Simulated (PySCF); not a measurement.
Two-component Hartree-Fock for Ra⁶⁰⁺ (radium, charge +60)

Start: [Ar] 3d10. Calculated with PySCF 2.14 in an even-tempered Gaussian basis (17 s from 6.5 bohr⁻², ratio 2.6; 15 p from 8.5 bohr⁻², ratio 2.6; 10 d from 8.5 bohr⁻², ratio 2.6; 5 f from 8.7 bohr⁻², ratio 2.8): generalised Hartree-Fock with the X2C-1e Hamiltonian and a Gaussian nucleus; spin-orbit coupling (SO) screened by Boettger's factors.

| spinor shell | electrons | ε, screened SO (eV) | weight of nominal j (screened SO) | rms radius, screened SO (bohr) |
| --- | --- | --- | --- | --- |
| 1s1/2 | 2 | -108197.6 | 1.000 | 0.0163 |
| 2s1/2 | 2 | -22978.9 | 1.000 | 0.0659 |
| 2p1/2 | 2 | -22256.4 | 1.000 | 0.0554 |
| 2p3/2 | 4 | -19159.7 | 1.000 | 0.0644 |
| 3s1/2 | 2 | -8280.6 | 1.000 | 0.165 |
| 3p1/2 | 2 | -7963.7 | 1.000 | 0.157 |
| 3p3/2 | 4 | -7214.5 | 1.000 | 0.173 |
| 3d3/2 | 4 | -6729.6 | 1.000 | 0.150 |
| 3d5/2 | 6 | -6572.7 | 1.000 | 0.154 |

```csv
quantity,screened SO
E (hartree),-21954.34921
M_J,0
⟨J²⟩,0.000
⟨L²⟩,0.136
⟨S²⟩,0.136
```

Breit and QED terms are absent; they matter most for the inner s and p1/2 levels.

Densities and radii are taken from the X2C orbitals without a picture-change correction, which distorts them close to the nucleus.

Time and hardware: the PySCF run behind this took 14 s of wall time on one thread of Arm Neoverse V1. The host was shared with other jobs. Work shared with other runs, such as the integrals, isn't counted.
